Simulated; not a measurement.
Es5+, 94 electrons, occupied as [Rn] 5f8. All-electron calculation, Dirac Kohn-Sham, PBE, spin-unpolarised, spherical densities, point nucleus; open shells are shared between the two j in proportion to 2j + 1. Program: a radial shooting solver on a logarithmic mesh with Libxc functionals.

Unscreened Slater integrals over Kohn-Sham orbitals (eV). Large and small components are both included.

| integral | value |
|---|---|
| F0(5f7/2,5f7/2) | 23.906 |
| F2(5f7/2,5f7/2) | 12.058 |
| F4(5f7/2,5f7/2) | 7.9392 |
| F6(5f7/2,5f7/2) | 5.8537 |
| F0(5f7/2,5f5/2) | 24.162 |
| F2(5f7/2,5f5/2) | 12.185 |
| F4(5f7/2,5f5/2) | 8.0244 |
| G2(5f7/2,5f5/2) | 12.164 |
| G4(5f7/2,5f5/2) | 8.0134 |
| G6(5f7/2,5f5/2) | 5.9098 |
| F0(5f7/2,6p3/2) | 18.186 |
| F2(5f7/2,6p3/2) | 7.8009 |
| G2(5f7/2,6p3/2) | 4.5041 |
| G4(5f7/2,6p3/2) | 3.4537 |
| F0(5f7/2,6p1/2) | 20.146 |
| G4(5f7/2,6p1/2) | 4.8539 |
| F0(5f5/2,5f5/2) | 24.427 |
| F2(5f5/2,5f5/2) | 12.324 |
| F4(5f5/2,5f5/2) | 8.1202 |
| F0(5f5/2,6p3/2) | 18.281 |
| F2(5f5/2,6p3/2) | 7.7169 |
| G2(5f5/2,6p3/2) | 4.3054 |
| G4(5f5/2,6p3/2) | 3.3250 |
| F0(5f5/2,6p1/2) | 20.279 |
| G2(5f5/2,6p1/2) | 6.3653 |
| F0(6p3/2,6p3/2) | 15.853 |
| F2(6p3/2,6p3/2) | 8.7503 |
| F0(6p3/2,6p1/2) | 16.867 |
| G2(6p3/2,6p1/2) | 8.5683 |
| F0(6p1/2,6p1/2) | 18.229 |

The run behind this needed 0.23 s on one thread (processor not recorded).
